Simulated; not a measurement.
Calculated with an electronic-structure code (gas phase, PBE0-D4/def2-TZVP geometries, no zero-point term in ΔE). CCSD(T)/CBS is the MP2 limit (def2-TZVPP, def2-QZVPP) plus CCSD(T) − MP2 in def2-TZVPP, frozen cores. Functionals use def2-TZVPP. HSE06 is defined as in plane-wave codes. For Br, Ga outer-core shells are correlated without core-valence functions, which leaves a few kJ/mol of doubt a bond. Scalar relativity is left out up to krypton. One conformer a species, not always the lowest.

Consider the formal exchange of groups at a Ga–N bond: `C[NH][Ga]([NH2])[Cl]` + `N=C(N)Br` → `[NH2][Ga]([NH2])[Cl]` + `CNC(=N)Br`.

```tsv
level	ΔE (kJ/mol)	difference from CCSD(T)/CBS
revPBE-D4	-42.0	-0.2
r2SCAN-D4	-45.5	-3.7
PBE0-D4	-41.3	0.5
HSE06-D4	-41.4	0.4
ωB97X-V	-39.9	1.9
r2SCAN	-45.6	-3.8
PBE0	-41.5	0.3
HF/def2-SVP	-33.7	8.1
CCSD(T)/def2-SVP	-36.9	4.9
HF/def2-TZVPP	-37.0	4.8
CCSD(T)/CBS	-41.8	0
```

(1) What do rigid-rotor, harmonic-oscillator terms from PBE0-D4/def2-TZVP frequencies (298.15 K, 1 bar) make of the CCSD(T)/CBS value? (An estimate is asked.)

Largest T1 diagnostic among the species: 0.012.

Answers

(1) The calculation gave: ΔZPE = -0.3 kJ/mol, ΔH = -41.7 kJ/mol, ΔS = -7 J/(mol·K), ΔG = -39.7 kJ/mol.

Leaving LDA and LC-ωPBE aside and taking each functional with its dispersion term where it has one, the values, not all of them listed here, spread over 5.8 kJ/mol, from r2SCAN-D4 to BHLYP-D4. LDA lies −3.1 kJ/mol from PBE without D4. In def2-TZVPP, CCSD(T) changes the Hartree–Fock value by −3.0 kJ/mol (the triples alone add −1.8 kJ/mol) and MP2 changes it by −6.5 kJ/mol.

CCSD(T)/CBS has its own doubt, a few kJ/mol and more with outer-core shells, so smaller differences from it don't rank the levels.

Wall-clock times of runs on species here (7 to 11 atoms): revPBE-D4/def2-TZVPP single point (4 runs), 1.1 to 2.2 s each; BHLYP-D4/def2-TZVPP single point (4 runs), 1.6 to 3.6 s each; wB97X-V/def2-TZVPP single point (4 runs), 4.1 to 8.5 s each; CCSD(T)/def2-TZVPP single point (4 runs), 43 s to 4.4 min each. They ran on 4 threads of Arm Neoverse V1 or Arm Neoverse V2 (where recorded). Some hosts were shared with other jobs. The program was a development build.
